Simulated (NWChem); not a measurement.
System: GaH$_{3}$SF$_{2}$; SMILES of its parts S.[F][GaH][F]

```xyz
7

Ga    -0.3588     0.6321     0.0000
H     -1.8605     1.0035     0.0000
F      0.6472     0.7656     1.4476
F      0.6472     0.7656    -1.4476
S     -0.0259    -1.9371     0.0000
H      0.8732    -1.6938     0.9830
H      0.8732    -1.6938    -0.9830
```
Atoms are numbered in this order, from 1.

Computed with NWChem. Geometry: optimised at PBE0/def2-SVP. Level M06-L/def2-SVP: energy and gradient on several grids; changes count from the extra-fine grid, which is no exact limit either.

| grid | size of the energy change (μHa) | largest change of a gradient component (μHa/bohr) | time, medium = 1 (rough) |
|---|---|---|---|
| xcoarse | 10000 | 10000 | about 1 |
| coarse | 700 | 1000 | about 1 |
| medium | 100 | 500 | about 1 |
| fine | 20 | 90 | about 1 |
| xfine | < 10 | < 30 | 2 |
